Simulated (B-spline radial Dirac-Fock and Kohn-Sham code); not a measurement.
**Kohn-Sham estimates against Dirac-Fock for the levels of No⁶²⁺**

System: nobelium as No⁶²⁺ in the configuration [Kr] 4d4.

The density-functional columns are spherical, spin-unpolarised Dirac-Kohn-Sham results without Breit or QED terms: −ε is minus the orbital energy of the initial state and ΔSCF the difference of two total energies. The reference in the last column comes from relaxed Dirac-Fock hole states (ΔSCF) with Breit and QED corrections and a finite nucleus. All numbers are from a radial B-spline solver, in eV; a selection of levels is shown. The Kohn-Sham columns are given as differences from the reference. For the 1s level of heavy atoms much of the gap between ΔSCF and the reference is the Breit and QED part, -1069.0 eV here; for other levels the error of the functional can be larger.

```tsv
level	LDA −ε − DF	LDA ΔSCF − DF	Dirac-Fock
K (1s)	+116.0	+1080.3	152913.9
L1 (2s)	-216.5	+4.1	32929.2
L2 (2p1/2)	-119.3	+163.0	31960.3
L3 (2p3/2)	-192.0	+20.4	25546.4
M1 (3s)	-151.3	-62.8	11253.3
M2 (3p1/2)	-118.9	-24.0	10822.0
M3 (3p3/2)	-120.5	-38.8	9247.1
M4 (3d3/2)	-88.7	+6.2	8604.1
M5 (3d5/2)	-93.2	-2.2	8307.2
N1 (4s)	-64.1	-18.1	5246.3
N2 (4p1/2)	-40.7	+6.4	5041.2
N3 (4p3/2)	-45.5	-3.3	4516.7
N4,5 (4d)	-37.2	+6.4	4174.4
```

Values without a named source are computed, but for edge energies of neutral atoms, which are taken from tables.
